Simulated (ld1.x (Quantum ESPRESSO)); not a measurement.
Results of a calculation; reference values are marked as such.
Pseudopotentials across the periodic table

Generated with ld1.x 7.5 (TM, RRKJ, ultrasoft, PAW), atompaw 4.2 or ONCVPSP 4.0.1. The cutoff is in Ry: for ld1.x and atompaw files where the sum of valence levels is converged to 10 mRy in a Bessel basis, for ONCV files where the hardest occupied wave has 1 mHa per electron of residual kinetic energy. The error is the largest all-electron minus pseudo excitation energy over each file’s own four to seven test configurations (ionisations up to +4, promotions, holes and added fractions of an electron), all of which were solved. The labels leave out finer settings (local radius, basis sizes, second energies), which also bear on the numbers. Spin-polarised tests are not counted. The rows are a selection from randomly drawn settings: files with unsolved tests, undetermined cutoffs or missed reference levels are left out.

A true bound ghost makes a file unfit for plane-wave use even where its test errors are small: the radial tests pick states by their node count and pass the ghost by.

```csv
element,potential,cutoff (Ry),largest error (meV),bound ghosts
Mg,"TM, BLYP, scalar-relativistic, rc 3.00/2.85 (sp), local smoothed, core correction yes, reference 3s1.5 3p0.5",6,-24,none
Al,"TM, PBEsol, non-relativistic, rc 1.85/3.32 (sp), local s, core correction yes, reference 3s2 3p1",10,+5.0,none
V,"TM, revPBE, scalar-relativistic, rc 1.55/1.20/1.10 (spd), local smoothed, core correction yes, reference 3s2 3p6 3d2 4s0 4p0",140,+1273,none
Cr,"TM semilocal, PBE, scalar-relativistic, rc 2.20/3.85/0.95 (spd), local p, core correction yes, reference 3d6 4s0 4p0",180,-3825,none
Sn,"TM semilocal, BLYP, scalar-relativistic, rc 1.95/2.65 (sp), local p, core correction yes, reference 5s1.75 5p2.25",18,-49,none
Tl,"TM, PBE, scalar-relativistic, rc 1.50/2.65/2.80 (spd), local d, core correction no, reference 6s1 6p0",40,+693,"s, p"
Rn,"TM semilocal, LDA (PZ), scalar-relativistic, rc 1.64/2.14/1.70 (spd), local p, core correction no, reference 5d10 6s2 6p6",70,-137,none
Fr,"TM semilocal, PBE, scalar-relativistic, rc 4.20/4.15/4.20/3.65 (spdf), local f, core correction yes, reference 6d1 7s0 7p0",6,-6.7,none
```

Fill in the row for O: TM semilocal, BP86, scalar-relativistic, rc 0.95/1.55/1.60 (spd), local s, core correction yes, reference 2s1 2p5.

cutoff 60 Ry, largest error +1214 meV, bound ghosts: none.

Run times: 9 timed runs behind this took 0.83 to 2 s of wall time each (median 1.3 s), on one thread (processor not recorded).
